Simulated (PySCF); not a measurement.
## Computed structure and properties of Y(OCH3)3(H2O)

System: Y(OCH3)3(H2O) (singlet); start: displaced along the imaginary mode (Cs). Method: PySCF 2.14.0, RKS PBE0, Y def2-SVP with ECP28, O def2-SVP, C def2-SVP, H def2-SVP; non-relativistic Hamiltonian with scalar-relativistic core potentials where named; density fitting; no spin-orbit coupling.

Input of the relaxation:

```python
mol = gto.M(atom='''
Y     -0.00087     0.00087    -0.01277
O      1.00999     1.49164     0.97208
C      1.75127     2.38236     1.71105
H      2.38559     3.03361     1.07446
H      1.11518     3.05764     2.32073
H      2.43707     1.87463     2.41962
O     -1.49164    -1.00999     0.97208
C     -2.38236    -1.75127     1.71105
H     -3.03361    -2.38559     1.07446
H     -1.87463    -2.43707     2.41962
H     -3.05764    -1.11518     2.32073
O      1.04162    -1.04162    -1.42938
C      1.77021    -1.77021    -2.33759
H      1.51097    -1.51097    -3.38508
H      2.86235    -1.60403    -2.23427
H      1.60403    -2.86235    -2.23427
O     -1.42537     1.42537    -1.31284
H     -1.30135     2.39963    -1.44824
H     -2.39963     1.30135    -1.44824''',
    basis={'Y': 'def2-SVP', 'O': 'def2-SVP', 'C': 'def2-SVP', 'H': 'def2-SVP'},
    ecp={'Y': 'def2-SVP'},
    charge=0, spin=0)
mf = dft.RKS(mol, xc='PBE0')
mf.grids.atom_grid = (50, 194)
mf = mf.density_fit()  # fitting sets: Y def2-universal-JKFIT, O def2-universal-JKFIT, C def2-universal-JKFIT, H def2-universal-JKFIT
mf.conv_tol = 1e-08; mf.max_cycle = 55
mf.kernel(dm0)  # dm0: converged density of the start geometry
# quasi-Newton relaxation in Cartesian coordinates to a largest gradient under 0.00045 Eh/bohr, steps kept in the point group
```

Run from Python with OMP_NUM_THREADS=4; the lines above give its settings. Where DIIS fails, smearing, a level shift and second-order steps follow.
It took 5.2 min on 4 threads of Arm Neoverse V1, with other jobs on the host, from the converged density of the start.

Course of the relaxation:

```json
{"step": "0", "energy above end (eV)": "0.0510", "largest force component within the symmetry (eV/Å)": "1.322"}
{"step": "1", "energy above end (eV)": "0.0097", "largest force component within the symmetry (eV/Å)": "0.097"}
{"step": "2", "energy above end (eV)": "0.0089", "largest force component within the symmetry (eV/Å)": "0.036"}
{"step": "3", "energy above end (eV)": "0.0087", "largest force component within the symmetry (eV/Å)": "0.011"}
{"step": "4", "energy above end (eV)": "0.0084", "largest force component within the symmetry (eV/Å)": "0.032"}
{"step": "5", "energy above end (eV)": "0.0082", "largest force component within the symmetry (eV/Å)": "0.071"}
{"step": "6", "energy above end (eV)": "0.0079", "largest force component within the symmetry (eV/Å)": "0.038"}
{"step": "7", "energy above end (eV)": "0.0076", "largest force component within the symmetry (eV/Å)": "0.053"}
{"step": "29", "energy above end (eV)": "0.0000", "largest force component within the symmetry (eV/Å)": "0.026"}
{"step": "30", "energy above end (eV)": "-0.0001", "largest force component within the symmetry (eV/Å)": "0.027"}
{"step": "31", "energy above end (eV)": "-0.0001", "largest force component within the symmetry (eV/Å)": "0.046"}
{"step": "32", "energy above end (eV)": "0.0000", "largest force component within the symmetry (eV/Å)": "0.025"}
{"step": "33", "energy above end (eV)": "-0.0001", "largest force component within the symmetry (eV/Å)": "0.033"}
{"step": "34", "energy above end (eV)": "0.0000", "largest force component within the symmetry (eV/Å)": "0.022"}
```
(The steps between are left out.)

Relaxed geometry (Cs):

```xyz
19

Y     0.0547   -0.0547   -0.1403
O     0.9483    1.5286    0.8192
C     1.7018    2.4515    1.5068
H     2.5122    2.8838    0.8843
H     1.0928    3.3056    1.8721
H     2.1906    2.0147    2.4021
O    -1.5286   -0.9483    0.8192
C    -2.4515   -1.7018    1.5068
H    -2.8838   -2.5122    0.8843
H    -2.0147   -2.1906    2.4021
H    -3.3056   -1.0928    1.8721
O     1.1327   -1.1327   -1.5036
C     1.8976   -1.8976   -2.3528
H     1.6806   -1.6806   -3.4183
H     2.9840   -1.7248   -2.2107
H     1.7248   -2.9840   -2.2107
O    -1.5457    1.5457   -0.9382
H    -1.2888    2.3803   -0.5207
H    -2.3803    1.2888   -0.5207
```

```tsv
contact	Å
Y1–O2 (OCH3)	2.056
Y1–O7 (OCH3)	2.056
Y1–O12 (OCH3)	2.045
Y1–O17 (H2O)	2.400
```

On the finer grid (75, 302):

| Quantity | Value |
| --- | --- |
| HOMO | -6.65 eV |
| LUMO | -0.64 eV |
| Dipole about the centre of mass | 3.25 D |
| Set of Mulliken populations of Y1 outside the core potential | s 2.19, p 6.32, d 1.32, f 0.17 |
| D3(BJ) dispersion energy (not in the energies) | -0.298 eV |

| atom | Mulliken (e) | Löwdin (e) | spin (e) |
| --- | --- | --- | --- |
| Y1 | 1.00 | 0.23 | 0.00 |
| O2 | -0.59 | -0.25 | 0.00 |
| C3 | 0.14 | 0.05 | 0.00 |
| H4 | 0.02 | 0.01 | 0.00 |
| H5 | 0.00 | 0.00 | 0.00 |
| H6 | 0.02 | 0.01 | 0.00 |
| O7 | -0.59 | -0.25 | 0.00 |
| C8 | 0.14 | 0.05 | 0.00 |
| H9 | 0.02 | 0.01 | 0.00 |
| H10 | 0.02 | 0.01 | 0.00 |
| H11 | 0.00 | 0.00 | 0.00 |
| O12 | -0.57 | -0.24 | 0.00 |
| C13 | 0.15 | 0.05 | 0.00 |
| H14 | 0.01 | 0.01 | 0.00 |
| H15 | 0.01 | 0.01 | 0.00 |
| H16 | 0.01 | 0.01 | 0.00 |
| O17 | -0.27 | 0.04 | 0.00 |
| H18 | 0.23 | 0.13 | 0.00 |
| H19 | 0.23 | 0.13 | 0.00 |

No frequency check is given here. The steps kept the symmetry Cs of the start, so a lower state may lie off it.

Taking off one OCH3 (charge -1, singlet; the rest: singlet) in vacuum, both parts rigid, costs 9.72 eV; the small basis without counterpoise inflates it. Most of it is the attraction of opposite charges; other ways to part are cheaper, and one spin state was tried for the rest.

Rigid scan of OCH3 along the line from its metal, all other atoms held (where the atom bridges, its other bond changes as well):

```
distance to O2 (Å)  energy (eV)
              1.76        1.319
              1.86        0.500
              1.96        0.108
              2.06        0.000
              2.16        0.079
```

Taking off one H2O (charge 0, singlet; the rest: singlet) in vacuum, both parts rigid, costs 1.20 eV; the small basis without counterpoise inflates it.

One start shape was tried, so this needn't be the lowest isomer.
